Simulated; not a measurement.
All-electron atom: Pa I in [Rn] 5f2 6d1 7s2. Calculated with a radial shooting solver on a logarithmic mesh with Libxc functionals: scalar-relativistic Kohn-Sham, r2SCAN, spin-unpolarised, spherical densities, finite nucleus; meta-GGA in the generalised Kohn-Sham scheme; Fermi nuclear charge, rms radius 5.6995 fm.

Unscreened Slater integrals over Kohn-Sham orbitals (eV).

\begin{tabular}{lr}
integral & value \\ \hline
F0(5f,5f) & 15.684 \\
F2(5f,5f) & 7.5057 \\
F4(5f,5f) & 4.8025 \\
F6(5f,5f) & 3.4905 \\
F0(5f,6d) & 9.3295 \\
F2(5f,6d) & 3.1619 \\
F4(5f,6d) & 1.7359 \\
G1(5f,6d) & 2.3426 \\
G3(5f,6d) & 1.6018 \\
G5(5f,6d) & 1.1661 \\
F0(5f,7s) & 7.3258 \\
G3(5f,7s) & 0.59894 \\
F0(5f,6p) & 13.981 \\
F2(5f,6p) & 6.5278 \\
G2(5f,6p) & 4.9139 \\
G4(5f,6p) & 3.5131 \\
F0(6d,6d) & 7.4679 \\
F2(6d,6d) & 3.7660 \\
F4(6d,6d) & 2.4449 \\
F0(6d,7s) & 6.4197 \\
G2(6d,7s) & 2.5379 \\
F0(6d,6p) & 9.1624 \\
F2(6d,6p) & 3.9560 \\
G1(6d,6p) & 4.0604 \\
G3(6d,6p) & 2.5227 \\
F0(7s,7s) & 5.8569 \\
F0(7s,6p) & 7.2322 \\
G1(7s,6p) & 0.64267 \\
F0(6p,6p) & 13.140 \\
F2(6p,6p) & 7.1693 \\
\end{tabular}

Derived for the open shells (J is the average intra-shell exchange parameter used in DFT+U). 5f: F4/F2 = 0.640, F6/F2 = 0.465, J = (286 F2 + 195 F4 + 250 F6)/6435 = 0.6147 eV. 6d: Racah B = F2/49 - 5 F4/441 = 0.04914 eV, C = 35 F4/441 = 0.1940 eV, C/B = 3.95, F4/F2 = 0.649, J = (F2 + F4)/14 = 0.4436 eV.

Timing: the calculation behind this took 3.1 s (wall time) on one thread (processor not recorded).
